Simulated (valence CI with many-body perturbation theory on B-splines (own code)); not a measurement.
Which ion has this spectrum?

A relativistic CI+MBPT calculation for an atom or ion with 14 electrons gives these levels (× 10³ cm⁻¹):

| J | Parity | E | g |
| --- | --- | --- | --- |
| 0 | even | 0.00 |  |
| 1 | even | 10929 | 1.48 |
| 2 | even | 11026 | 1.14 |
| 2 | odd | 13099 | 1.48 |
| 1 | odd | 13354 | 1.03 |
| 2 | odd | 13432 | 0.75 |
| 1 | odd | 14023 | 0.91 |
| 1 | even | 15658 | 0.46 |
| 2 | even | 15748 | 1.09 |
| 2 | odd | 15946 | 1.27 |
| 3 | odd | 15974 | 1.09 |
| 3 | even | 18120 | 1.32 |
| 2 | even | 18287 | 1.03 |
| 2 | even | 22050 | 1.31 |

The energies are calculated, and their last digits are not significant.

Task: Which is it?
A. Pu80+
B. Bk83+
C. Es85+
D. Am81+

Result: B. Bk83+, ground level (3s^2 3p1/2^2) J=0.

Cost: the calculation behind this took 3.4 min of wall time on one thread of Arm Neoverse V1. The host was shared with other jobs, which can slow a run.
